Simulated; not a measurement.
Reactions of CH$_{5}$NOSeSi (`O[Si]1([SeH])CN1`).

Isolated molecules relaxed with PBE0-D4/def2-TZVP; ΔE leaves out vibrations. CCSD(T)/CBS adds triple-zeta CCSD(T) − MP2 to the extrapolated MP2 energy (def2 sets, frozen cores). This one scheme is used for every species. Elements past krypton have def2 core potentials. For Ge, Se, Sn outer-core shells are correlated without core-valence functions, which leaves a few kJ/mol of doubt a bond. Scalar relativity is left out up to krypton. Each species was taken in one conformer, which may not be the lowest. Close contacts that the SMILES don't draw, and that count in the energies: Se···B 2.35 Å in `CBC[SeH]`.

Task: Order these by ΔE at CCSD(T)/CBS, lowest first. (An estimate is asked.)
A. `O[Si]1([SeH])CN1` + `COCF` → `COC(F)[SeH]` + `O[SiH]1CN1`
B. `O[Si]1([SeH])CN1` + `[SH][SnH2][Cl]` → `O[Si]1(Cl)CN1` + `[SH][SnH2][SeH]`
C. `O[Si]1([SeH])CN1` + `O[Si](O)(O)[O][AlH2]` → `O[Si]1([O][AlH2])CN1` + `O[Si](O)(O)[SeH]`
D. `O[Si]1([SeH])CN1` + `C#CN` → `NC#C[SeH]` + `O[SiH]1CN1`
E. `O[Si]1([SeH])CN1` + `CBC` → `CBC[SeH]` + `O[SiH]1CN1`
F. `O[Si]1([SeH])CN1` + `BCN=C` → `C=NC[SeH]` + `B[Si]1(O)CN1`
G. `O[Si]1([SeH])CN1` + `[CH3][GeH]([CH3])[Cl]` → `[CH3][Ge]([CH3])([Cl])[SeH]` + `O[SiH]1CN1`

Result: B (-23.5 kJ/mol), G (-9.7 kJ/mol), C (+12.2 kJ/mol), E (+82.2 kJ/mol), D (+98.9 kJ/mol), A (+113.3 kJ/mol), F (+133.0 kJ/mol).

Largest T1 diagnostic: 0.014, for `B[Si]1(O)CN1`.

Wall-clock times of runs on species here (6 to 12 atoms): PBE0-D4/def2-TZVP relaxation (19 runs), 4.1 s to 3.8 min each on 2 to 4 threads, plus one NVIDIA H100 GPU for one of the runs; PBE0-D4/def2-TZVP vibrational analysis (14 runs), 15 s to 6 min each on 2 to 4 threads. They ran on various AMD EPYC, Arm Neoverse and Intel Xeon processors (where recorded). Some hosts and some GPUs were shared with other jobs. The program was a development build.
